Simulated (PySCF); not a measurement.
Job file and geometry (Å, from GFN2-xTB) of an NMR shielding run on `F/C=C1/C[Si@@H]1C(F)(F)Br`, C$_{4}$H$_{4}$BrF$_{3}$Si, GIAO PBE0/pcSseg-1 NMR shielding, non-relativistic, gas phase (PySCF); density fitting, a coarse starting grid and PySCF grid level 2 are the driver's defaults:

```
$ OMP_NUM_THREADS=1 python probes_run.py task.json out

{"job": {"kind": "nmr", "xc": "PBE0", "basis": "pcSseg-1"}, "charge": 0, "multiplicity": 1}
F      2.647643     1.123727     1.134296
C      2.277159     0.323003     0.121783
C      1.082215    -0.214401     0.059304
C      0.340535    -1.157230    -0.864202
Si    -0.623466    -0.595159     0.671432
C     -1.919708     0.802903     0.297219
F     -2.042226     1.666454     1.323693
F     -3.154377     0.290448     0.108117
Br    -1.470570     1.858118    -1.308901
H      3.073840     0.198241    -0.601750
H      0.741814    -2.160146    -0.920419
H      0.112071    -0.770504    -1.850355
H     -1.069320    -1.364966     1.812054
```

Question: Write the output of this run.

Answer: 
```
coarse grid: 60256 points
cycle   1  E = -3316.5509615056  dE =  1.322e-01  |g| = 1.102e+00  |ddm| = 3.531e+00
cycle   2  E = -3316.3207987759  dE =  2.302e-01  |g| = 1.458e+00  |ddm| = 1.517e+00
cycle   3  E = -3316.7013711148  dE = -3.806e-01  |g| = 2.344e-01  |ddm| = 1.103e+00
cycle   4  E = -3316.7104078420  dE = -9.037e-03  |g| = 8.416e-02  |ddm| = 2.262e-01
cycle   5  E = -3316.7114797661  dE = -1.072e-03  |g| = 2.581e-02  |ddm| = 8.188e-02
cycle   6  E = -3316.7115878193  dE = -1.081e-04  |g| = 6.801e-03  |ddm| = 2.459e-02
cycle   7  E = -3316.7115974705  dE = -9.651e-06  |g| = 2.227e-03  |ddm| = 7.771e-03
final grid: 126136 points
cycle   8  E = -3316.7116379579  dE =  2.446e-06  |g| = 3.829e-03  |ddm| = 5.451e-03
cycle   9  E = -3316.7116295080  dE =  8.450e-06  |g| = 6.929e-03  |ddm| = 8.771e-03
cycle  10  E = -3316.7116416859  dE = -1.218e-05  |g| = 4.505e-04  |ddm| = 5.683e-03
cycle  11  E = -3316.7116417256  dE = -3.967e-08  |g| = 7.062e-05  |ddm| = 4.196e-04
cycle  12  E = -3316.7116417264  dE = -8.022e-10  |g| = 1.306e-05  |ddm| = 6.625e-05
converged SCF energy = -3316.7116417264

GIAO shielding tensors (ppm)
atom      isotropic    diamagn.    paramagn.     s11        s22        s33       span
  0 F      250.819     472.003    -221.184    122.955    256.178    373.324    250.369
  1 C       23.262     247.327    -224.065    -77.917     70.863     76.838    154.755
  2 C       80.596     262.540    -181.944    -12.117     66.216    187.688    199.805
  3 C      181.006     254.145     -73.139    159.633    169.683    213.703     54.070
  4 Si     457.385     879.837    -422.452    331.811    379.628    660.715    328.904
  5 C       33.222     249.506    -216.284     23.624     30.091     45.951     22.326
  6 F      220.138     471.551    -251.412    127.835    246.131    286.449    158.615
  7 F      219.959     470.396    -250.436    127.533    246.560    285.784    158.251
  8 Br    1734.835    3122.184   -1387.350    907.612   1367.303   2929.589   2021.978
  9 H       24.029      28.548      -4.519     20.459     23.405     28.223      7.764
 10 H       30.106      29.578       0.528     24.639     26.197     39.481     14.842
 11 H       29.619      30.339      -0.720     23.829     28.502     36.526     12.697
 12 H       27.376      27.764      -0.388     22.524     24.658     34.945     12.420
```

Relativistic effects, spin–orbit coupling among them, are left out; they matter for Br and for the light atoms bonded to it.

Size and cost of the density-fitted run: 204 basis functions, 70 s wall time on 1 thread of an Arm Neoverse N1, shared host; peak memory 0.88 GiB.
